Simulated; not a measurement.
`[SiH3][SiH2]Br` + `O[SiH3]` → `[SiH3]O[SiH2]Br` + SiH₄ at 700 K and 1 bar (cleavage of the Si–Si bond).

Gas-phase electronic energies from the program, PBE0-D4/def2-TZVP geometries. CBS: MP2 limit from def2 TZ/QZ plus the TZ coupled-cluster correction, frozen cores. This one scheme is used for every species. For Br outer-core shells are correlated without core-valence functions, which leaves a few kJ/mol of doubt a bond. Scalar relativity is left out up to krypton. One conformer a species, not always the lowest.

| species | CCSD(T)/CBS energy (Eh) | H − E (kJ/mol) | S (J/(mol·K)) |
| --- | --- | --- | --- |
| `[SiH3][SiH2]Br` | -3154.51510 | 177.9 | 432.8 |
| `O[SiH3]` | -366.69042 | 144.6 | 321.7 |
| `[SiH3]O[SiH2]Br` | -3229.78766 | 201.3 | 485.6 |
| SiH₄ | -291.46306 | 115.5 | 252.9 |

H − E and S are ideal-gas, rigid-rotor, harmonic terms from PBE0-D4/def2-TZVP, for one conformer and one mirror image of each species. 1 Eh = 2625.50 kJ/mol, R = 8.31446 J/(mol·K).

Question: By hand: ΔE, ΔH, ΔS and ΔG.

Answer: ΔE = (-3229.78766) + (-291.46306) − (-3154.51510) − (-366.69042) = -0.04520 Eh = -118.7 kJ/mol. Δ(H − E) = 201.3 + 115.5 − 177.9 − 144.6 = -5.7, so ΔH = -124.4 kJ/mol. ΔS = 485.6 + 252.9 − 432.8 − 321.7 = -16.0 J/(mol·K). ΔG = -124.4 − 700 × (-16.0)/1000 = -113.2 kJ/mol.

Question: By hand: the equilibrium constant, and the temperature at which ΔG would vanish if ΔH and ΔS stayed fixed.

Answer: log₁₀ K = −ΔG/(RT ln 10) = 8.4. ΔG = 0 at ΔH/ΔS = 7775 K, far beyond where these terms or the molecules hold.

ΔH outweighs TΔS. A doubt of 5 kJ/mol in ΔE shifts log₁₀ K by 0.4 here. Other conformers and mirror images would add mixing entropy, several J/(mol·K) or more a flexible species. Modes under 60 cm⁻¹, often nearly free rotors, make the harmonic entropy too high. These are equilibria of isolated gas molecules and say nothing of rates. Largest T1 diagnostic: 0.011 (customary marks: 0.02 for closed shells, 0.045 for open ones).

Wall-clock times of runs on species here (5 to 9 atoms): PBE0-D4/def2-TZVP relaxation (4 runs), 2 to 25 s each on 2 threads, plus one NVIDIA H100 GPU for one of the runs; PBE0-D4/def2-TZVP vibrational analysis (4 runs), 9 s to 2.9 min each on 2 threads, plus one NVIDIA H100 GPU for one of the runs. The processor was AMD EPYC 7R13 (where recorded). Some hosts and some GPUs were shared, so the times are rough. The program was a development build.
